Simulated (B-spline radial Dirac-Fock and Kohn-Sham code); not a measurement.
# Auger decay of the M1 hole in Cm

System: the free curium atom in the configuration [Rn] 5f7 6d1 7s2.

Method: independent-particle radiative and Coulomb Auger rates from relativistic LDA hole-state orbitals, with Dirac-Fock energies. Computed with a radial finite-basis atomic code. Kinetic energies are configuration averages from the vacuum level; the two-hole energies are estimated from single-hole states.

| transition | kinetic energy (eV) | width (meV) | share (%) |
| --- | --- | --- | --- |
| M1-M2O2 | 53.02 | 350 | 1.8 |
| M1-M2O3 | 127.2 | 399 | 2.0 |
| M1-M3N3 | 234.5 | 718 | 3.6 |
| M1-M2O4 | 241.5 | 226 | 1.1 |
| M1-M2O5 | 252.9 | 289 | 1.5 |
| M1-M4N1 | 369.0 | 543 | 2.7 |
| M1-M3N5 | 576.2 | 519 | 2.6 |
| M1-M5N1 | 584.3 | 733 | 3.7 |
| M1-M4N3 | 851.9 | 211 | 1.1 |
| M1-M3N6 | 956.4 | 4290 | 21.6 |
| M1-M3N7 | 972.0 | 5130 | 25.8 |
| M1-M5N3 | 1067.5 | 253 | 1.3 |
| M1-M3O1 | 1076.9 | 235 | 1.2 |
| M1-M4N4 | 1141.4 | 185 | 0.9 |
| M1-M3O2 | 1152.4 | 244 | 1.2 |
| M1-M4N5 | 1194.3 | 219 | 1.1 |
| M1-M5N4 | 1354.6 | 255 | 1.3 |
| M1-M5N5 | 1410.9 | 337 | 1.7 |
| M1-M3O7 | 1475.2 | 200 | 1.0 |
| M1-M4N6 | 1578.2 | 207 | 1.0 |
| M1-M4N7 | 1590.6 | 198 | 1.0 |
| M1-M5N6 | 1790.8 | 254 | 1.3 |
| M1-M5N7 | 1807.3 | 372 | 1.9 |
| M1-N1N5 | 3739.4 | 207 | 1.0 |

Coster-Kronig rates are the weakest part of this model and often come out 1.5 to 2.5 times too large. The listed channels hold 83 % of the non-radiative rate. Summed by principal shells, of 19.9 eV in all: MMN 74.1 %, MMO 15.2 %, MNN 6.5 %, MNO 1.9 %, MMP 1.8 %, MNP 0.2 %.
